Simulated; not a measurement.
`C[Si](F)(P)Cl` + `F[SiH2][AlH2]` → `[AlH2][SiH2]P` + `C[Si](F)(F)Cl`  (redistribution)

Calculated with an electronic-structure code (gas phase, PBE0-D4/def2-TZVP geometries, no zero-point term in ΔE). CCSD(T)/CBS is the MP2 limit (def2-TZVPP, def2-QZVPP) plus CCSD(T) − MP2 in def2-TZVPP, frozen cores. DFT in def2-TZVPP. One conformer a species, not always the lowest.

`C[Si](F)(P)Cl`:

Cartesian coordinates in Å:
```
C 1.081 0.280 1.055
Si 0.110 -0.428 -0.347
F 0.828 -0.021 -1.715
P -2.041 0.189 -0.331
Cl 0.150 -2.478 -0.260
H 2.113 -0.076 1.015
H 1.088 1.372 1.002
H 0.647 -0.020 2.011
H -1.725 1.498 -0.790
H -2.251 -0.316 -1.641
```

`F[SiH2][AlH2]`:

Z-matrix (Å, degrees):
```
Si
Al 1 2.468
F 1 1.613 2 111.5
H 1 1.492 2 112.3 3 -120.0
H 1 1.492 2 112.2 3 120.0
H 2 1.589 1 118.2 3 179.8
H 2 1.587 1 121.9 3 -0.2
```

`[AlH2][SiH2]P`:

Cartesian coordinates in Å:
```
Al 0.954 0.651 -1.649
Si 0.232 0.327 0.675
P -0.913 -1.624 0.843
H 1.723 -0.521 -2.395
H 0.657 2.004 -2.427
H -0.539 1.481 1.220
H 1.432 0.154 1.548
H -1.517 -1.314 2.091
H -2.029 -1.159 0.094
```

`C[Si](F)(F)Cl`:

Cartesian coordinates in Å:
```
C 0.271 0.371 -0.903
Si -0.206 -0.227 0.761
F 0.980 -0.037 1.791
F -1.433 0.595 1.328
Cl -0.721 -2.190 0.766
H 0.537 1.430 -0.860
H 1.129 -0.189 -1.279
H -0.557 0.248 -1.604
```

Q: Is it downhill or uphill in electronic energy at CCSD(T)/CBS, and by how much? (Best estimate.)

A: the program gave: Downhill: ΔE = -42.8 kJ/mol.

Q: What do these levels give: BLYP-D4, B2PLYP, PBE0, MP2/def2-TZVPP, MP2/def2-QZVPP, SCS-MP2/def2-QZVPP? (Best estimate.)

A: The calculation gave: BLYP-D4 -35.8, B2PLYP -41.7, PBE0 -44.4, MP2/def2-TZVPP -44.5, MP2/def2-QZVPP -42.6, SCS-MP2/def2-QZVPP -40.5 kJ/mol.

Largest T1 diagnostic among the species: 0.014.

From BLYP to BHLYP (50 % exact exchange), in def2-TZVPP and without D4, ΔE moves by −5.0 kJ/mol. Leaving LDA and LC-ωPBE aside and taking each functional with its dispersion term where it has one, the values, not all of them listed here, spread over 11.7 kJ/mol, from r2SCAN0-D4 to BLYP-D4. LDA lies −3.7 kJ/mol from PBE without D4.

Wall-clock times of runs on species here (7 to 10 atoms): BLYP-D4/def2-TZVPP single point (4 runs), 1.1 to 2.6 s each; PBE0-D4/def2-TZVPP single point (4 runs), 1.6 to 4.6 s each; r2SCAN0-D4/def2-TZVPP single point (4 runs), 2.5 to 7.5 s each; MP2/def2-QZVPP single point (4 runs), 9 to 36 s each; CCSD(T)/def2-TZVPP single point (4 runs), 20 s to 3.4 min each; PBE0-D4/def2-TZVP vibrational analysis (4 runs), 54 s to 2.9 min each. They ran on 2 to 4 threads of various Arm Neoverse and Intel Xeon processors. The hosts were shared, so the times are rough. The program was a development build.
